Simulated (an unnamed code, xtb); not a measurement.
One start, two levels: C4H6Si, drawn as C#C[Si]CC.

```xyz
11

C      0.8247    -0.9696     0.0666
Si     1.4295     0.8047     0.0486
C      0.1994     1.8682    -0.7607
C     -0.6187     2.5718    -1.2973
C     -0.4475    -1.1075     0.8930
H      1.6191    -1.6131     0.4995
H      0.6293    -1.2951    -0.9769
H     -1.3372     3.1896    -1.7685
H     -0.7729    -2.1691     0.8966
H     -1.2618    -0.4901     0.4575
H     -0.2639    -0.7899     1.9417
```
Charge 0, spin multiplicity 1.

With GFN2-xTB (xtb) the first stationary point (minimum) lies 0.194 eV below the start; the intended bonds are there; point group C1.

**Question.** What does B3LYP (VWN5)-D3(BJ)/def2-TZVP, restricted as run in the unnamed code give from the same start?

**Answer.** The same connectivity: the first stationary point (minimum) lies 0.233 eV below the start; the intended bonds are there; point group C1.
Bonds (Å): C1–Si2 1.908, C1–C5 1.531, C1–H6 1.095, C1–H7 1.105, Si2–C3 1.846, C3–C4 1.214, C4–H8 1.064, C5–H9 1.093, C5–H10 1.090, C5–H11 1.092; angles (°): Si2–C1–C5 120.6, Si2–C1–H6 107.7, Si2–C1–H7 101.5, C5–C1–H6 111.0, C5–C1–H7 109.8, H6–C1–H7 104.7, C1–Si2–C3 99.0, Si2–C3–C4 172.5, C3–C4–H8 179.8, C1–C5–H9 111.5, C1–C5–H10 111.1, C1–C5–H11 111.1, H9–C5–H10 108.2, H9–C5–H11 107.4 (the first ones only). B3LYP (VWN5)-D3(BJ): Another start of this set ends 1.04 eV lower at this level (bonds 3 C–C, 6 C–H, 2 C–Si; C2v). Bonds are judged by distance (1.2 times the sum of covalent radii, 1.32 for bridging hydrogen, 1.5 where pieces are held stiffly; atoms across a flat four-ring of two O, N, S or halogen bridges, and doubly bridged s-block atoms, are not joined).
